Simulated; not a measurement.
CH$_{5}$BOSi (`B[SiH]1CO1`). The species carries charge 0 and has multiplicity 1.

| atom | x (Å) | y (Å) | z (Å) |
| --- | --- | --- | --- |
| B1 | 1.457 | -0.824 | -0.654 |
| Si2 | -0.212 | 0.231 | -0.629 |
| C3 | -0.968 | 0.540 | 1.016 |
| O4 | -1.572 | -0.413 | 0.128 |
| H5 | 1.524 | -1.830 | -0.015 |
| H6 | 2.431 | -0.439 | -1.228 |
| H7 | -0.541 | 1.185 | -1.715 |
| H8 | -0.564 | 0.106 | 1.929 |
| H9 | -1.555 | 1.445 | 1.167 |

Task: List the harmonic frequencies (cm⁻¹, unscaled) at PBE0-D4/def2-TZVP. (An estimate is asked.)

Result: Computed: 147, 185, 255, 563, 592, 645, 658, 724, 777, 835, 889, 1051, 1109, 1131, 1159, 1469, 2239, 2596, 2689, 3088, 3176.

Task: Is this a minimum?

Result: Yes, all 21 modes are real.

Task: Give the ideal-gas thermochemistry at 298.15 K and 1 bar (rigid rotor, harmonic oscillator; point group C1, symmetry number 1).

Result: Zero-point energy 155.4 kJ/mol; H(298) − E = 172.5 kJ/mol; entropy 305.1 J/(mol·K), of which translation 162.2, rotation 103.2, vibration 39.7; G(298) − E = 81.5 kJ/mol.

Task: And at 400, 500, 600, 800 and 1000 K?

Result: 
| T (K) | H − E (kJ/mol) | S (J/mol/K) | G − E (kJ/mol) |
| --- | --- | --- | --- |
| 400 | 182.6 | 334.1 | 48.9 |
| 500 | 194.2 | 360.0 | 14.2 |
| 600 | 207.2 | 383.6 | -23.0 |
| 800 | 236.0 | 425.0 | -104.0 |
| 1000 | 267.9 | 460.4 | -192.6 |

Wall-clock times of runs on this molecule (9 atoms): PBE0-D4/def2-TZVP relaxation, 34 s; PBE0-D4/def2-TZVP vibrational analysis, 1.7 min. They ran on 2 threads of Arm Neoverse V2. The hosts were shared, and the program was a development build.
